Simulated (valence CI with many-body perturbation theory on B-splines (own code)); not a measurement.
Forbidden lines of Th39+

Calculated by configuration interaction combined with many-body perturbation theory (CI+MBPT): five valence electrons over a frozen Dirac-Fock core [Kr] 4d10, radial functions for each j: 7 s, 7 p, 7 d, 7 f, 4 g, 2 h, with the one-electron correlation potential Σ1 (screened to all orders), the two-electron term Σ2, the three-electron term Σ3, Breit, model QED; selected single and double excitations, second order for the rest (own B-spline code, finite nucleus).

The last digits are not significant, and no measured levels were compared; by estimate large intervals hold to a few tenths of a per cent, small ones and those within an open d or f shell to about a per cent. Core correlation moves these levels by up to 8500 cm⁻¹, and in measured spectra 5 to 20 % of such shifts remained as error; rates that hang on mixing are uncertain with them. Among the levels kept, up to 600 cm⁻¹ of a level comes from second order outside the variational space, and about a tenth of that is noise between levels of different J, which matters for small intervals. Only levels of the ground parity were solved; by the run's estimate the other parity begins above the list, which can be wrong where configurations are misplaced.

Lines 1 to 50 of 120 in falling wavelength, among levels below 269530 cm⁻¹, chosen from the decays that carry over 1 % of a level's rate. Wavelengths and rates use the calculated energies. Weak lines are less certain than strong ones. Lines between different terms over intervals too small for the method are left out, as are lines whose strength nearly cancels. Where a level lies close to another of its J and parity, the split of strength between their lines is uncertain.

Levels are named by their leading jj configuration (3d3/2^4 stands for four electrons in 3d with j = 3/2), which in mixed levels can hold well under half, so a name can repeat and another be missing. Letters in brackets count levels of one name in rising energy.

| λ vac (nm) | Upper | Lower | Type | A (s⁻¹) | Branch % |
| --- | --- | --- | --- | --- | --- |
| 2422 | (4f5/2^3 4f7/2^2) J=21/2 | (4f5/2^3 4f7/2^2) J=19/2 | M1 | 7.55e-01 | 100.0 |
| 1718 | (4f5/2^4 4f7/2) J=13/2 | (4f5/2^4 4f7/2) J=11/2 [a] | M1 | 4.72e+00 | 13.0 |
| 1310 | (4f5/2^3 4f7/2^2) J=17/2 [b] | (4f5/2^3 4f7/2^2) J=19/2 | M1 | 1.05e+00 | 2.7 |
| 1008 | (4f5/2^4 4f7/2) J=1/2 | (4f5/2^4 4f7/2) J=3/2 [a] | M1 | 6.70e+01 | 98.8 |
| 965.3 | (4f5/2^3 4f7/2^2) J=17/2 [b] | (4f5/2^3 4f7/2^2) J=15/2 [b] | M1 | 1.21e+01 | 31.4 |
| 734.9 | (4f5/2^4 4f7/2) J=13/2 | (4f5/2^4 4f7/2) J=15/2 | M1 | 3.16e+01 | 87.0 |
| 710.7 | (4f5/2^4 4f7/2) J=11/2 [a] | (4f5/2^4 4f7/2) J=9/2 [a] | M1 | 9.95e+01 | 100.0 |
| 503.5 | (4f5/2^4 4f7/2) J=9/2 [b] | (4f5/2^4 4f7/2) J=7/2 [b] | M1 | 2.16e+02 | 12.1 |
| 485.2 | (4f5/2^4 4f7/2) J=11/2 [b] | (4f5/2^4 4f7/2) J=9/2 [b] | M1 | 1.59e+02 | 10.0 |
| 474.8 | (4f5/2^3 4f7/2^2) J=3/2 [a] | (4f5/2^4 4f7/2) J=5/2 [b] | M1 | 1.71e+02 | 1.0 |
| 456.5 | (4f5/2^3 4f7/2^2) J=19/2 | (4f5/2^3 4f7/2^2) J=17/2 [a] | M1 | 1.94e+02 | 99.9 |
| 395.0 | (4f5/2^4 4f7/2) J=9/2 [b] | (4f5/2^4 4f7/2) J=11/2 [a] | M1 | 5.53e+01 | 3.1 |
| 341.9 | (4f5/2^3 4f7/2^2) J=7/2 [b] | (4f5/2^3 4f7/2^2) J=5/2 [a] | M1 | 4.18e+02 | 2.1 |
| 338.6 | (4f5/2^3 4f7/2^2) J=17/2 [b] | (4f5/2^3 4f7/2^2) J=17/2 [a] | M1 | 9.36e+00 | 24.2 |
| 335.1 | (4f5/2^3 4f7/2^2) J=15/2 [b] | (4f5/2^3 4f7/2^2) J=13/2 [a] | M1 | 3.91e+02 | 5.3 |
| 289.4 | (4f5/2^4 4f7/2) J=9/2 [a] | (4f5/2^4 4f7/2) J=7/2 [a] | M1 | 2.00e+03 | 100.0 |
| 284.9 | (4f5/2^4 4f7/2) J=5/2 [b] | (4f5/2^4 4f7/2) J=7/2 [b] | M1 | 7.37e+02 | 6.0 |
| 270.7 | (4f5/2^3 4f7/2^2) J=7/2 [a] | (4f5/2^4 4f7/2) J=5/2 [b] | M1 | 2.27e+02 | 1.1 |
| 253.9 | (4f5/2^3 4f7/2^2) J=9/2 [b] | (4f5/2^3 4f7/2^2) J=9/2 [a] | M1 | 4.21e+02 | 2.9 |
| 253.9 | (4f5/2^4 4f7/2) J=9/2 [b] | (4f5/2^4 4f7/2) J=9/2 [a] | M1 | 5.43e+01 | 3.0 |
| 251.1 | (4f5/2^3 4f7/2^2) J=11/2 [b] | (4f5/2^3 4f7/2^2) J=11/2 [a] | M1 | 5.24e+02 | 7.9 |
| 249.3 | (4f5/2^4 4f7/2) J=11/2 [b] | (4f5/2^4 4f7/2) J=13/2 | M1 | 2.22e+02 | 14.0 |
| 238.3 | (4f5/2^3 4f7/2^2) J=3/2 [b] | (4f5/2^4 4f7/2) J=3/2 [b] | M1 | 2.08e+02 | 1.9 |
| 236.0 | (4f5/2^4 4f7/2) J=7/2 [b] | (4f5/2^4 4f7/2) J=5/2 [a] | M1 | 2.51e+03 | 55.8 |
| 235.5 | (4f5/2^3 4f7/2^2) J=9/2 [c] | (4f5/2^3 4f7/2^2) J=9/2 [a] | M1 | 6.12e+02 | 7.1 |
| 230.7 | (4f5/2^3 4f7/2^2) J=13/2 [b] | (4f5/2^3 4f7/2^2) J=11/2 [a] | M1 | 9.05e+02 | 14.5 |
| 224.2 | (4f5/2^3 4f7/2^2) J=7/2 [b] | (4f5/2^4 4f7/2) J=5/2 [b] | M1 | 2.66e+02 | 1.3 |
| 218.5 | (4f5/2^3 4f7/2^2) J=3/2 [b] | (4f5/2^3 4f7/2^2) J=3/2 [a] | M1 | 3.49e+02 | 3.2 |
| 216.6 | (4f5/2^3 4f7/2^2) J=17/2 [b] | (4f5/2^3 4f7/2^2) J=15/2 [a] | M1 | 9.97e+00 | 25.8 |
| 212.5 | (4f5/2^3 4f7/2^2) J=13/2 [c] | (4f5/2^3 4f7/2^2) J=11/2 [a] | M1 | 1.80e+02 | 1.9 |
| 206.7 | (4f5/2^3 4f7/2^2) J=9/2 [b] | (4f5/2^4 4f7/2) J=11/2 [b] | M1 | 6.32e+02 | 4.4 |
| 199.7 | (4f5/2^3 4f7/2^2) J=13/2 [c] | (4f5/2^3 4f7/2^2) J=15/2 [a] | M1 | 2.41e+02 | 2.6 |
| 194.3 | (4f5/2^3 4f7/2^2) J=9/2 [c] | (4f5/2^4 4f7/2) J=11/2 [b] | M1 | 1.11e+02 | 1.3 |
| 191.7 | (4f5/2^3 4f7/2^2) J=7/2 [a] | (4f5/2^4 4f7/2) J=9/2 [b] | M1 | 3.73e+02 | 1.8 |
| 191.1 | (4f5/2^3 4f7/2^2) J=5/2 [c] | (4f5/2^3 4f7/2^2) J=3/2 [a] | M1 | 1.85e+03 | 16.3 |
| 184.9 | (4f5/2^4 4f7/2) J=7/2 [b] | (4f5/2^4 4f7/2) J=7/2 [a] | M1 | 1.31e+03 | 29.2 |
| 181.2 | (4f5/2^3 4f7/2^2) J=15/2 [a] | (4f5/2^4 4f7/2) J=13/2 | M1 | 1.43e+03 | 11.6 |
| 175.6 | (4f5/2^3 4f7/2^2) J=7/2 [c] | (4f5/2^3 4f7/2^2) J=5/2 [a] | M1 | 6.53e+02 | 8.5 |
| 172.7 | (4f5/2^3 4f7/2^2) J=11/2 [b] | (4f5/2^4 4f7/2) J=11/2 [b] | M1 | 7.14e+02 | 10.8 |
| 169.7 | (4f5/2^3 4f7/2^2) J=5/2 [b] | (4f5/2^4 4f7/2) J=5/2 [b] | M1 | 5.29e+02 | 2.6 |
| 167.1 | (4f5/2^3 4f7/2^2) J=7/2 [b] | (4f5/2^4 4f7/2) J=9/2 [b] | M1 | 3.33e+02 | 1.7 |
| 166.7 | (4f5/2^4 4f7/2) J=11/2 [b] | (4f5/2^4 4f7/2) J=9/2 [a] | M1 | 1.20e+03 | 75.7 |
| 163.6 | (4f5/2^3 4f7/2^2) J=13/2 [a] | (4f5/2^4 4f7/2) J=13/2 | M1 | 6.90e+03 | 60.7 |
| 162.8 | (4f5/2^3 4f7/2^2) J=13/2 [b] | (4f5/2^4 4f7/2) J=11/2 [b] | M1 | 1.90e+02 | 3.0 |
| 156.2 | (4f5/2^3 4f7/2^2) J=11/2 [a] | (4f5/2^4 4f7/2) J=11/2 [a] | M1 | 5.66e+03 | 36.6 |
| 153.5 | (4f5/2^3 4f7/2^2) J=13/2 [c] | (4f5/2^4 4f7/2) J=11/2 [b] | M1 | 1.88e+02 | 2.0 |
| 149.9 | (4f5/2^4 4f7/2) J=7/2 [a] | (4f5/2^5) J=5/2 | M1 | 1.38e+04 | 100.0 |
| 149.7 | (4f5/2^3 4f7/2^2) J=3/2 [b] | (4f5/2^4 4f7/2) J=5/2 [b] | M1 | 3.00e+03 | 27.3 |
| 149.3 | (4f5/2^3 4f7/2^2) J=13/2 [a] | (4f5/2^4 4f7/2) J=11/2 [a] | M1 | 4.40e+03 | 38.7 |
| 145.4 | (4f5/2^3 4f7/2^2) J=15/2 [a] | (4f5/2^4 4f7/2) J=15/2 | M1 | 1.09e+04 | 88.4 |

The run behind this took 9.9 min of wall time on one thread of Arm Neoverse V1. The host was shared with other jobs, which can slow a run.
